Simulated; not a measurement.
Harmonic frequencies (cm⁻¹) at PBE0-D4/def2-TZVP from the program: 45, 94, 109, 153, 194, 216, 276, 306, 482, 521, 628, 632, 670, 724, 746, 812, 863, 895, 924, 927, 943, 951, 1277, 1443, 1446, 2227, 2234, 2243, 2246, 3050, 3138, 3139, 3911.

Each molecule was computed in one conformer, which needn't be the lowest.

(1) Which molecule is it?
A. `CO[SiH2]S[SiH3]`
B. `C[SiH](O)S[SiH3]`
C. `[SiH3]OC[SiH2]S`
D. `CO[SiH]([SiH3])S`

Answers

(1) B.

Wall-clock times of runs on species here: PBE0-D4/def2-TZVP vibrational analysis (4 runs), 2.1 to 10 min each. They ran on 4 threads of Intel Xeon 6975P-C (where recorded). Some shared hosts; development build.
